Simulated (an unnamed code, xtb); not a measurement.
One start relaxed at several levels (xtb for GFN2-xTB, else the unnamed code in def2-TZVP; the unnamed code runs restricted): C2H8NSi (charge +1), drawn as [CH2+]CN[SiH3].

```xyz
12

N     -0.4974     0.4227     0.3681
C      0.4155    -0.7026     0.1608
C      0.2823    -1.6863     1.2804
Si    -0.2612     1.6398    -0.9342
H     -1.4774     0.0705     0.2661
H      0.1877    -1.2216    -0.7973
H      1.4691    -0.3462     0.1443
H     -0.4146    -1.5175     2.0958
H      0.8919    -2.5837     1.2842
H      1.1128     2.1614    -0.8796
H     -1.2092     2.7475    -0.7442
H     -0.4994     1.0156    -2.2445
```
Charge +1, spin multiplicity 1.

Bonds are judged by distance (1.2 times the sum of covalent radii, 1.32 for bridging hydrogen, 1.5 where pieces are held stiffly; atoms across a flat four-ring of two O, N, S or halogen bridges, and doubly bridged s-block atoms, are not joined).

| level | first stationary point | lowering from it (kcal/mol) | final structure | point group | C–C bonds (Å) | C–N bonds (Å) | N–Si bonds (Å) | lowest mode (cm⁻¹) | rough cost (core-s, shared machine) |
|---|---|---|---|---|---|---|---|---|---|
| GFN2-xTB | minimum | 0.0 | C/C=[NH+]/[SiH3] | Cs | 1.456 | 1.277 | 1.849 | 81 | - |
| PBE-D3(BJ) | minimum | 0.0 | C/C=[NH+]/[SiH3] | Cs | 1.466 | 1.295 | 1.852 | 113 | 400 |

GFN2-xTB: Another start of this set ends 3.69 kcal/mol lower at this level (C[N+](C)=[SiH2]; C2v).
PBE-D3(BJ): Another start of this set ends 6.08 kcal/mol lower at this level (CC[SiH]=[NH2+]; C1).
